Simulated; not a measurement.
Several starts with the same atoms were relaxed. CH5. Multiplicity 2 throughout.

Calculation: Hartree-Fock/def2-TZVP, unrestricted.

```
                  start                          first stationary point                                                                                         final structure  point group  ΔE (kcal/mol)
-  --------------------  ----------------------------------------------  ------------------------------------------------------------------------------------------------------  -----------  -------------
A      square pyramidal       saddle of order 3 (C4v; square pyramidal)                                                  separated CH4 + H (closest contact H···H 5.1 Å), C.[H]          C3v            0.0
B     pentagonal planar      saddle of order 1 or more (Cs; bent, 102°)  separated CH4 + H (closest contact H···H 4.8 Å), C.[H]; against A: another conformation or arrangement           C1            0.0
C  trigonal bipyramidal  first-order saddle (D3h; trigonal bipyramidal)                                                  separated CH4 + H (closest contact H···H 5.0 Å), C.[H]          C3v            0.0
```

A symmetric start tends to keep its symmetry and may stop on a saddle point; such points were followed down their imaginary modes. At B's first stationary point one H atom has already left and two others form a stretched H2 close beside the carbon; "bent, 102°" describes the remaining CH2 unit. ΔE is the electronic energy of the final structure above the lowest one found. Bonds are judged by distance (1.2 times the sum of covalent radii, 1.32 for bridging hydrogen, 1.5 where pieces are held stiffly; atoms across a flat four-ring of two O, N, S or halogen bridges, and doubly bridged s-block atoms, are not joined). These are local relaxations, not a global search.
Which piece holds the spin is not read from the run. Distances between the pieces and their soft modes are only loosely converged.
